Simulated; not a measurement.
Reactions of ClH₃O₃Sn, SMILES `[OH][Sn]([OH])([OH])[Cl]`.

Computed with an electronic-structure code on PBE0-D4/def2-TZVP structures; ΔE is electronic, products minus reactants. CBS: MP2 limit from def2 TZ/QZ plus the TZ coupled-cluster correction, frozen cores. This one scheme is used for every species, atoms too. DFT in def2-TZVPP. Open shells (•) are unrestricted, without spin–orbit coupling. Spin–orbit coupling would lower the free atoms: a little for Cl, O; strongly for Sn. def2 core potentials past Kr. Bonds to Br, Sn are less sure, by a few kJ/mol each and by 10 to 20 or more in all where they break to atoms, as the def2 sets lack core-valence functions. Scalar relativity is left out up to krypton. One conformer a species, not always the lowest.

| reaction | CCSD(T)/CBS(def2) (kcal/mol) |
| --- | --- |
| `[OH][Sn]([OH])([OH])[Cl]` + H₂ → `[OH][SnH]([OH])[Cl]` + H₂O | ? |
| `[OH][Sn]([OH])([OH])[Cl]` + H₂O → `[OH][Sn]([OH])([OH])[OH]` + HCl | 14.8 |
| `[OH][Sn]([OH])([OH])[Cl]` + H₂ → `[OH][SnH]([OH])[OH]` + HCl | 16.3 |
| `[OH][Sn]([OH])([OH])[Cl]` + HBr → `[OH][Sn]([OH])([OH])[Br]` + HCl | -3.8 |
| `[OH][Sn]([OH])([OH])[Cl]` → `[OH]`• + `[OH][Sn]([OH])[Cl]`• | 94.8 |
| `[OH][Sn]([OH])([OH])[Cl]` + HCl → `[OH][Sn]([OH])([Cl])[Cl]` + H₂O | -14.7 |
| `[OH][Sn]([OH])([OH])[Cl]` → Cl• + 3 H• + 3 O• + Sn• | ? |
| `[OH][Sn]([OH])([OH])[Cl]` → hydrogen peroxide + `[OH][Sn][Cl]` | ? |
| `[OH][Sn]([OH])([OH])[Cl]` + CH₄ → `[CH3][Sn]([OH])([OH])[OH]` + HCl | 21.4 |
| `[OH][Sn]([OH])([OH])[Cl]` + H–F → `[OH][Sn]([OH])([F])[Cl]` + H₂O | -5.8 |

Question: Fill in the missing values. (Estimate.)

Answer: The calculation gave: `[OH][Sn]([OH])([OH])[Cl]` + H₂ → `[OH][SnH]([OH])[Cl]` + H₂O: +0.2 kcal/mol; `[OH][Sn]([OH])([OH])[Cl]` → Cl• + 3 H• + 3 O• + Sn•: +656.1 kcal/mol; `[OH][Sn]([OH])([OH])[Cl]` → hydrogen peroxide + `[OH][Sn][Cl]`: +86.1 kcal/mol.

Largest T1 diagnostic: 0.018, for `[OH][Sn]([OH])[Cl]`•.

Wall times of runs on species here (2 to 11 atoms): PBE0-D4/def2-TZVPP single point (18 runs), 0.05 to 12 s each; PBE0-D4/def2-TZVP relaxation (18 runs), 0.15 s to 2.4 min each; CCSD(T)/def2-TZVPP single point (18 runs), 0.1 s to 12 min each; PBE0-D4/def2-TZVP vibrational analysis (18 runs), 0.15 s to 6.7 min each. They ran on 2 to 4 threads of various AMD EPYC, Arm Neoverse and Intel Xeon processors (where recorded). Some hosts were shared, so the times are rough. The program was a development build.
